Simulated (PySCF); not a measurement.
## How methods differ on the ionisation energy of Ac⁶⁸⁺

Ac⁶⁸⁺ [Ar] 3d3 [3d3/2^3, M_J = 3/2] → Ac⁶⁹⁺ [Ar] 3d2 [3d3/2^2, M_J = 2], as a difference of total energies. All numbers are calculated (PySCF 2.14, the two-component X2C-1e Hamiltonian, in an even-tempered Gaussian basis (15 s from 24 bohr⁻², ratio 2.8; 13 p from 31 bohr⁻², ratio 2.8; 8 d from 31 bohr⁻², ratio 2.8; 3 f from 99 bohr⁻², ratio 3)). Correlated levels: [Ne] frozen; the 72 highest virtual spinors dropped. "Screened" scales the spin-orbit matrix elements by Boettger's factors to mimic the two-electron term; Breit and QED terms are absent.

```
                    method  ionisation energy (eV)
           GHF (spin-free)                  8039.0
          GMP2 (spin-free)                  8038.7
 GHF (screened spin-orbit)                  8127.9
GMP2 (screened spin-orbit)                  8128.7
```

Breit and QED terms and the two-electron picture change are absent.

The spin-free rows relax to the high-spin LS determinant and lack the spin-orbit shift.

The labels give the starting determinants; with spin-orbit coupling the two ends relaxed to ⟨J²⟩ = 3.75, ⟨L²⟩ = 7.52, ⟨S²⟩ = 2.12 and ⟨J²⟩ = 6.00, ⟨L²⟩ = 10.10, ⟨S²⟩ = 1.60.

For comparison: 8120 ± 50 eV (theoretical estimate listed by NIST; NIST Atomic Spectra Database, ionization energies).
